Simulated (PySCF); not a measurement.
A series of derivatives of C1=[CH][GeH2][CH]=C1

Parent skeleton `[CH:1]1=[CH:2][GeH2:3][CH:4]=[CH:5]1`; one hydrogen on atom 1 is replaced by X. Hydrogens on one atom are averaged.

[PySCF 2.14.0 with density-fitted response routines: PBE0-D3(BJ)/def2-SVP geometry; NMR shieldings at PBE0/pcSseg-1/GIAO; one computed conformer; gas phase; non-relativistic Hamiltonian; rapidly exchanging positions averaged]

References, each an isolated molecule treated in the same way: ¹³C, ¹H vs TMS; ⁷³Ge vs GeMe4.

Parent (X = H): C1 154.1, C2 136.0, Ge3 -153.2, C4 136.0, C5 154.1, H(C2) 6.48, H(Ge3) 4.67, H(C4) 6.48, H(C5) 7.11 ppm. Effects are Δδ = δ(X) − δ(H), positive for deshielding.

Question: Give Δδ (ppm) for X = OGeH3, B(OH)2, CF3, CH=NMe, CH2SiH3, COCH3, Cl.

Answer: 
```tsv
X	SMILES	C1	C2	Ge3	C4	C5	H(C2)	H(Ge3)	H(C4)	H(C5)
OGeH3	[GeH3][O]C1=[CH][GeH2][CH]=C1	+22.5	-50.4	+19.8	+3.1	+2.2	-2.38	+0.11	+0.07	-0.29
B(OH)2	OB(O)C1=[CH][GeH2][CH]=C1	+7.7	+20.9	+8.1	-3.5	+4.0	+1.18	+0.06	-0.12	+0.49
CF3	FC(F)(F)C1=[CH][GeH2][CH]=C1	+1.9	+1.4	+15.1	+2.7	-2.6	+0.47	+0.18	+0.18	+0.10
CH=NMe	C/N=C/C1=[CH][GeH2][CH]=C1	+6.1	+2.2	+11.5	+0.6	+1.6	+1.15	+0.13	+0.04	+0.07
CH2SiH3	[SiH3]CC1=[CH][GeH2][CH]=C1	+10.1	-11.7	+15.7	+2.4	+2.9	-0.67	+0.07	+0.07	-0.21
COCH3	CC(=O)C1=[CH][GeH2][CH]=C1	+6.6	+13.7	+8.8	+2.2	-1.3	+1.38	+0.12	+0.11	+0.29
Cl	ClC1=[CH][GeH2][CH]=C1	+1.6	-9.9	+11.3	+2.0	+3.2	-0.35	+0.12	+0.09	-0.32
```

Question: Which position responds most, and to which substituents?

Answer: C2: from -50.4 ppm with OGeH3 to +20.9 ppm with B(OH)2.

Run times: 8 timed runs behind this (PBE0/pcSseg-1 NMR shielding; inputs of 11 to 17 atoms) needed 13 to 44 s of wall time each (median 41 s), on one thread of various Arm Neoverse processors (where recorded). Some hosts were shared, so the times are rough.
